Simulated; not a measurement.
Species: Cm II. Configuration: [Rn] 5f7 6d2 (not the ground configuration). Method: scalar-relativistic Kohn-Sham, r2SCAN, spin-polarised, spherical densities, finite nucleus; open shells are filled with parallel spins first (spin-orbit coupling, left out, can overturn this in heavy ions); meta-GGA in the generalised Kohn-Sham scheme; Fermi nuclear charge, rms radius 5.8153 fm; computed with a radial shooting solver on a logarithmic mesh with Libxc functionals.

Radial electron density D(r) = 4 pi r^2 rho(r):

r (bohr)   D(r) (e/bohr)   spin D(r)
0.0009755          26.82  -0.0000980
0.001136           32.34   -0.000118
0.001333           39.15   -0.000141
0.001551           46.64   -0.000167
0.001821           55.62   -0.000198
0.002119           65.19   -0.000230
0.002487           76.23   -0.000267
0.002896           87.42   -0.000305
0.003398           99.56   -0.000347
0.003956           110.9   -0.000390
0.004642           121.9   -0.000438
0.005404           130.7   -0.000492
0.006342           137.3   -0.000564
0.007383           140.5   -0.000660
0.008664           140.1   -0.000812
0.01009            136.5    -0.00103
0.01184            130.7    -0.00138
0.01378            125.3    -0.00186
0.01617            122.8    -0.00250
0.01882            126.1    -0.00321
0.02209            137.0    -0.00388
0.02572            153.6    -0.00415
0.03018            173.1    -0.00356
0.03513            187.2    -0.00158
0.04123            190.9     0.00279
0.048              182.0      0.0102
0.05633            165.2      0.0239
0.06557            152.8      0.0479
0.07695            154.1      0.0973
0.08958            168.6       0.188
0.1051             184.0       0.359
0.1224             181.7       0.621
0.1436             157.2       0.997
0.1672             128.5        1.40
0.1962             115.8        1.73
0.2284             125.0        1.78
0.2681             136.4        1.42
0.3121             127.1       0.753
0.3662             96.14      0.0946
0.4263             65.78      0.0118
0.5003             49.08       0.912
0.5824             45.60        2.71
0.6835             42.97        4.90
0.7957             35.91        6.39
0.9337             26.52        6.85
1.087              19.59        6.32
1.276              15.00        5.14
1.485              11.73        3.90
1.743              8.413        2.76
2.029              5.496        1.95
2.381              3.129        1.34
2.772              1.690       0.935
3.252             0.8519       0.613
3.786             0.4412       0.379
4.443             0.2134       0.202
5.173            0.09743      0.0958
6.07             0.03602      0.0359
7.067            0.01129      0.0113
8.293           0.002535     0.00253
9.655          0.0004545    0.000455

D(r) has 4 maxima, at r = 0.00787, 0.0396, 0.112, 0.272 bohr, and minima at 0.0162, 0.0705, 0.196 bohr, inside which lie 1.83, 10.82, 30.22 electrons.

Cost: the calculation behind this took 0.43 s on one thread (processor not recorded).
